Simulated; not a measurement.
Total energies of the cluster Ge3C2 from the program at PBE-D4/def2-TZVP, gas phase (1 Eh = 27.2114 eV = 2625.5 kJ/mol). The reference geometry is relaxed at PBE-D4/def2-SVP.

Cartesian coordinates in Å:
```
Ge 0.388 0.838 2.214
Ge -0.479 -0.842 -2.260
Ge 1.329 -0.219 -0.017
C -0.727 -0.126 -0.596
C -0.511 0.349 0.658
```

```csv
state,geometry,energy (Eh)
charge 0 singlet,reference,-6306.16011
charge 1 doublet,reference,-6305.90304
charge 0 triplet,relaxed at PBE-D4/def2-SVP,-6306.14937
charge 0 quintet,relaxed at PBE-D4/def2-SVP,-6306.07713
free Ge atom (triplet),–,-2076.60177
free C atom (triplet),–,-37.79597
```

Q: Work out the vertical ionisation energy to the doublet.

A: E(charge 1 doublet) − E(charge 0 singlet) = -6305.90304 − (-6306.16011) = 0.25707 Eh = 7.00 eV. For comparison, −ε of the highest occupied level is 4.58 eV at this level, 2.42 eV less.

Q: Which of the charge 0 states is lowest, and how far above it are the others?

A: The singlet. triplet: -6306.14937 − (-6306.16011) = 0.01074 Eh = 28.2 kJ/mol; quintet: -6306.07713 − (-6306.16011) = 0.08298 Eh = 217.9 kJ/mol. The quintet differs in its bonds from the reference.

Q: What is the binding energy per atom against free atoms?

A: Atoms: 3 × (-2076.60177) + 2 × (-37.79597) = -6305.39725 Eh. Binding: -6305.39725 − (-6306.16011) = 0.76286 Eh = 20.76 eV, or 4.15 eV for each of 5 atoms (no zero-point energy, no counterpoise term).

The structure comes from a short search, and lower isomers may exist.

Time and hardware: 4 timed runs behind this (PBE-D4/def2-TZVP single point; inputs of 5 atoms) needed 2.7 to 4.8 s of wall time each, on 4 threads of Intel Xeon at 2.7 GHz. Launch command: `dft run in.yaml --threads 4 --pin off --events-out ev --progress --plain --max-ram 8704MiB`. The hosts were shared with other jobs. The program was a development build.
